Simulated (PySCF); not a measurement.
Ligand series L-Cu-X. All species are isolated molecules in the gas phase. One relaxed conformer stands for each flexible species; it need not be the lowest. Multiplicities are imposed; where one is given, others were not computed.

The LUMO from two functionals at the same geometries (TPSS-D3(BJ)/def2-SVP), both in PySCF: PBE-D3(BJ)/def2-TZVP and B3LYP-D3(BJ)/def2-TZVP. B3LYP has the VWN-RPA correlation part, as in Gaussian. 

```
species                          B3LYP-D3(BJ)/def2-TZVP (eV)
-------------------------------  ---------------------------
L = NH3, X = Cl ([Cu(NH3)(Cl)])                        -1.23
L = NH3, X = CH3                                       -0.76
L = H2O, X = Cl ([Cu(H2O)(Cl)])                        -1.79
L = CNH, X = OH ([Cu(CNH)(OH)])                        -1.57
L = CNH, X = CN                                        -2.36
L = C2H4, X = H ([Cu(C2H4)(H)])                        -2.02
```

Q: What does PBE-D3(BJ)/def2-TZVP give for each?

A: 
- L = NH3, X = Cl ([Cu(NH3)(Cl)]): -1.69
- L = NH3, X = CH3: -1.19
- L = H2O, X = Cl ([Cu(H2O)(Cl)]): -2.30
- L = CNH, X = OH ([Cu(CNH)(OH)]): -2.22
- L = CNH, X = CN: -3.05
- L = C2H4, X = H ([Cu(C2H4)(H)]): -2.74
Over these rows, drawn at random from the members with no instability flagged (it was tested for open shells, ions and some series alone), PBE minus B3LYP-D3(BJ): mean -0.58 eV, from -0.72 eV to -0.42 eV.
